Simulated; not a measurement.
Ionisation ladder of seaborgium, from Sg I to Sg XV. Each ion is in the ground configuration listed by NIST, and IE = E(next ion) - E(this ion). Calculated with a radial shooting solver on a logarithmic mesh with Libxc functionals: Dirac Kohn-Sham, PBE, spin-unpolarised, spherical densities, point nucleus; open shells are shared between the two j in proportion to 2j + 1.

species,configuration,"IE, Delta-SCF (eV)",<r> HOMO (bohr),"IE, NIST (eV)",kind,error (eV)
Sg I,[Rn] 5f14 6d4 7s2,7.643,2.48,7.8,semi-emp.,-0.157
Sg II,[Rn] 5f14 6d3 7s2,17.991,2.23,17.1,semi-emp.,+0.891
Sg III,[Rn] 5f14 6d3 7s1,25.807,2.12,25.8,semi-emp.,+0.007
Sg IV,[Rn] 5f14 6d3,34.495,2.03,35.5,semi-emp.,-1.005
Sg V,[Rn] 5f14 6d2,45.899,1.93,47.2,semi-emp.,-1.301
Sg VI,[Rn] 5f14 6d1,58.004,1.85,59.3,semi-emp.,-1.296
Sg VII,[Rn] 5f14,108.94,0.863,109,theory,-0.1
Sg VIII,[Rn] 5f13,131.22,0.844,122,theory,+9.2
Sg IX,[Rn] 5f12,154.42,1.31,152,theory,+2.4
Sg X,[Rn] 5f11,178.48,1.28,170,theory,+8.5
Sg XI,[Rn] 5f10,203.34,1.25,200,theory,+3.3
Sg XII,[Rn] 5f9,228.97,1.23,224,theory,+5.0
Sg XIII,[Rn] 5f8,255.33,1.20,251,theory,+4.3
Sg XIV,[Rn] 5f7,282.39,1.18,285,theory,-2.6
Sg XV,[Rn] 5f6,310.13,1.16,306,theory,+4.1

Reference values: NIST Atomic Spectra Database (exp. = measured, semi-emp. = semi-empirical, theory = theoretical value adopted there). The ionisation energy per charge of the ion left behind rises most, in proportion, at Sg VII ([Rn] 5f14), from 9.667 to 15.562 eV. Against the entries that are not theoretical the mean signed error is -0.8 % and the largest +5.2 %. Spin polarisation and multiplet splitting are left out, so open shells lie too high by an amount that depends on their filling. Sharing an open shell by 2j + 1 raises it above the true ground level by a part of the spin-orbit splitting, which enters the differences from NIST.

Beside tabulated values, note that spin-unpolarised runs miss the spin-polarisation part of the exchange energy of open shells.

Timing: 16 timed runs behind this took 0.27 to 5.8 s of wall time each (median 0.29 s), on one thread (processor not recorded).
